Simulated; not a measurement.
The gradient vanishes at this geometry of [GeH2]+ (point group C2v).

```xyz
3

Ge    -0.0920    -0.0348     0.4968
H     -0.1246    -1.3110    -0.3731
H      0.2167     1.3458    -0.1237
```
Charge +1, spin multiplicity 2.

Problem. Is this stationary point a minimum or a saddle point for frozen-core CCSD(T)/def2-TZVP, unrestricted as run? Give the evidence from the Hessian.

Solution. Minimum. Harmonic wavenumbers (cm⁻¹): 825, 2059, 2146. At this point <S²> of the reference = 0.76.
